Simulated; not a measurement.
Reactions of C4H12Ti (`[CH3][Ti]([CH3])([CH3])[CH3]`).

Gas-phase electronic energies from the program, PBE0-D4/def2-TZVP geometries. CCSD(T)/CBS adds triple-zeta CCSD(T) − MP2 to the extrapolated MP2 energy (def2 sets, frozen cores). This one scheme is used for every species. Functionals use def2-TZVPP. def2 core potentials past Kr. For Ge, Ti, Zr outer-core shells are correlated without core-valence functions, which leaves a few kJ/mol of doubt a bond. Scalar relativity is left out up to krypton. One conformer a species, not always the lowest.

| reaction | revPBE-D4 (kJ/mol) |
| --- | --- |
| `[CH3][Ti]([CH3])([CH3])[CH3]` + `CC1=CC(C)=[O+][B-](Cl)(Cl)O1` → `CC1=CC(C)=[O+][Ti-]([CH3])([CH3])([CH3])[O]1` + `CB(Cl)Cl` | -67 |
| `[CH3][Ti]([CH3])([CH3])[CH3]` + `N#[C][Ge]([F])([F])[F]` → `[CH3][Ti]([CH3])([CH3])[F]` + `[CH3][Ge]([F])([F])[C]#N` | -198 |
| `[CH3][Ti]([CH3])([CH3])[CH3]` + H–F → `[CH3][Ti]([CH3])([CH3])[F]` + CH₄ | -237 |
| `[CH3][Ti]([CH3])([CH3])[CH3]` + `[NH2][Zr]([OH])([F])[F]` → `[CH3][Ti]([CH3])([CH3])[F]` + `[CH3][Zr]([NH2])([OH])[F]` | -10 |

Problem. Give the CCSD(T)/CBS values in the same order. (Best estimate.)

Solution. The program gave: -85, -197, -232, -11 kJ/mol.

Largest T1 diagnostic: 0.020, for `CC1=CC(C)=[O+][Ti-]([CH3])([CH3])([CH3])[O]1`.

Wall times of runs on species here: PBE0-D4/def2-TZVP vibrational analysis (8 runs), 1.2 s to 3.1 min each. They ran on 2 to 8 threads of Arm Neoverse V1 or Arm Neoverse V2 (where recorded). Some shared hosts; development build.
